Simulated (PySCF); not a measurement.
BeF (SMILES [Be][F]), doublet, geometry from GFN2-xTB (such geometries of metal compounds can be far from the true shape) (the spin is typed, not shown lowest).

The PySCF input:
```python
from pyscf import gto, scf, dft, solvent

mol = gto.M(
    atom='''
Be   -0.000000   -0.000000   -0.967263
F     0.000000    0.000000    0.429895
''',
    basis='6-31g',
    charge=0,
    spin=1,
    verbose=4,
)

mf = dft.UKS(mol)
mf.xc = 'm062x'
mf = mf.PCM()
mf.with_solvent.method = 'IEF-PCM'
mf.with_solvent.eps = 2.3741
mf.kernel()
```

Problem. Estimate the HOMO energy that M062X/6-31G, IEF-PCM(toluene) (PySCF) returns for this input.

Solution. -6.78 eV

Problem. Predict the <S^2> from M062X/6-31G, IEF-PCM(toluene).

Solution. 0.751

Problem. Estimate the Mulliken (on the basis functions themselves) charges in atom order that M062X/6-31G, IEF-PCM(toluene) returns for this input.

Solution. Be1 0.43, F2 -0.43

Problem. What dipole moment does M062X/6-31G, IEF-PCM(toluene) give?

Solution. 1.64 D

These values belong to the state on which the SCF converged, which isn't shown to be the lowest.
